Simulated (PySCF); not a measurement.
## Radon: a sound run and one with changed settings

Sound run: Rn [Rn], Rn⁺ [Xe] 4f14 5d10 6s2 6p5. Computed with PySCF 2.14 in cc-pVTZ-PP with ECP60MDF, with scalar relativity through the core potential. The sound run starts from symmetry-adapted Hartree-Fock orbitals and uses a fine grid where one is needed.

A second run was set up differently.

```tsv
species	method	sound run (hartree)	changed run (hartree)	converged
Rn	UHF	-287.54278	-287.54278	yes
Rn	PBE	-288.71059	-288.71059	yes
Rn	MN15	-288.09596	-288.09596	yes
Rn⁺	UHF	-287.14429	-287.14429	yes
Rn⁺	PBE	-288.28170	-288.28245	yes
Rn⁺	MN15	-287.67002	-287.67027	yes
```

Ionisation energy of Rn:

```csv
method,sound run (eV),changed run (eV)
UHF,10.844,10.844
PBE,11.671,11.650
MN15,11.590,11.584
```

Task: What was changed?
A. all electrons correlated in a valence basis
B. angular grid far too coarse
C. basis contracted for another Hamiltonian
D. too few SCF iterations

Result: B. It used 14 angular points. A coarse angular grid integrates products of high-l functions wrongly, so density functionals can shift, and the SCF can exploit the error; Hartree-Fock and MP2 need no grid.

Cost: 16 of the runs behind this (PySCF) took 0.01 to 1.4 s of wall time each (median 0.09 s), on one thread of Arm Neoverse V2. The hosts were shared, so the times are rough. Work shared with other runs, such as the integrals, isn't counted.
